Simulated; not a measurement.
`C=C[SiH](O)O[SiH2]O` + HI → `O[SiH2]I` + `C=C[SiH](O)O`  (ligand exchange at the Si–O bond)

Program: an electronic-structure code. Geometries: PBE0-D4/def2-TZVP. ΔE: electronic, gas phase. CBS: MP2 limit from def2 TZ/QZ plus the TZ coupled-cluster correction, frozen cores. Functionals use def2-TZVPP. def2 core potentials past Kr. For I outer-core shells are correlated without core-valence functions, which leaves a few kJ/mol of doubt a bond. Each species was taken in one conformer, which may not be the lowest.

CCSD(T)/CBS gives +0.37 eV.

(1) Another level gave +0.42 eV. Which?
A. SCS-MP2/def2-TZVPP
B. PBE0/def2-TZVPP
C. CCSD/def2-TZVPP
D. r2SCAN-D4/def2-TZVPP

Largest T1 diagnostic among the species: 0.012.

Answers

(1) A. SCS-MP2/def2-TZVPP 0.42, CCSD/def2-TZVPP 0.47, r2SCAN-D4 0.35, PBE0 0.24 eV.

The D4 term adds +0.08 eV with B3LYP and +0.05 eV with PBE0; it sums over pairs of atoms, weighted by their polarisabilities, and B3LYP, whose exchange is more repulsive, gets the larger term. From PBE to PBE0 (25 % exact exchange), in def2-TZVPP and without D4, ΔE moves by +0.05 eV.

B3LYP here is the variant with VWN-RPA as its local correlation; programs differ in this.

CCSD(T)/CBS has its own doubt, a few kJ/mol and more with outer-core shells, so smaller differences from it don't rank the levels.

Wall times of runs on species here: PBE0-D4/def2-TZVP vibrational analysis (3 runs), 3.6 s to 2.1 min each. They ran on 2 to 4 threads of AMD EPYC or Arm Neoverse V2 (where recorded). Some shared hosts; development build.
